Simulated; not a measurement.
Relative stability

Two relaxed structures of C2H6BO (charge +1), closed shell (PBE0-D4/def2-TZVP; forces vanish, vibrations not checked).

A:

| atom | x (Å) | y (Å) | z (Å) |
| --- | --- | --- | --- |
| C1 | -0.7915 | 1.5596 | -0.6263 |
| C2 | 0.0713 | 0.7748 | 0.0437 |
| B3 | -0.1061 | -0.7044 | -0.0709 |
| O4 | 0.8381 | -1.5619 | 0.6618 |
| H5 | -1.5895 | 1.1380 | -1.2297 |
| H6 | -0.7302 | 2.6429 | -0.5949 |
| H7 | 0.8539 | 1.2468 | 0.6346 |
| H8 | -0.8978 | -1.3506 | -0.6661 |
| H9 | 0.7902 | -2.5309 | 0.6389 |
| H10 | 1.5615 | -1.2144 | 1.2089 |

B:

```xyz
10
angstrom
C -0.0941 -0.6254 0.0304
C 0.1379 0.6620 0.0989
B -0.8485 1.5767 -0.7068
O 0.7250 -1.5784 0.8132
H -1.6985 1.0479 -1.3504
H -0.7282 2.7555 -0.6556
H 0.9584 1.0634 0.6905
H -0.8608 -1.1875 -0.4847
H 0.9294 -2.4226 0.3694
H 1.5178 -1.1850 1.2230
```

Basis: def2-TZVPP; cores frozen in the correlated methods. B3LYP uses VWN-RPA correlation.

(1) Which structure is lower at CCSD(T), and by how much? (Judge from chemistry; the value comes from the calculation.)

T1 diagnostic: at most 0.012.

Results:

(1) By the calculation: A, by 2.255 eV (electronic energy, against the other). By their contacts, A is C₂H₆BO ([CH2][CH][BH][OH2]), total charge +1 and B is C₂H₆BO ([BH2][CH][CH][OH2]), total charge +1.

All methods give the same order:

| method | E(B) − E(A) (eV) |
| --- | --- |
| PBE-D4 | 2.222 |
| r2SCAN-D4 | 2.274 |
| PBE0-D4 | 2.270 |
| B3LYP-D4 | 2.275 |
| wB97M-V | 2.262 |
| HF | 2.315 |
| MP2 | 2.321 |
| CCSD | 2.258 |
| CCSD(T) | 2.255 |

Labels in which every atom is bracketed show which atoms are joined, not bond orders.

For scale, one of the runs: CCSD(T)/def2-TZVPP, 208 basis functions, launched by `dft run in.yaml --threads 2 --pin off --events-out ev --progress --plain --max-ram 4352MiB`. Hardware: 2 CPU threads of an Arm Neoverse V2, shared host. Wall time 82 s; peak host memory 2.9 GiB.
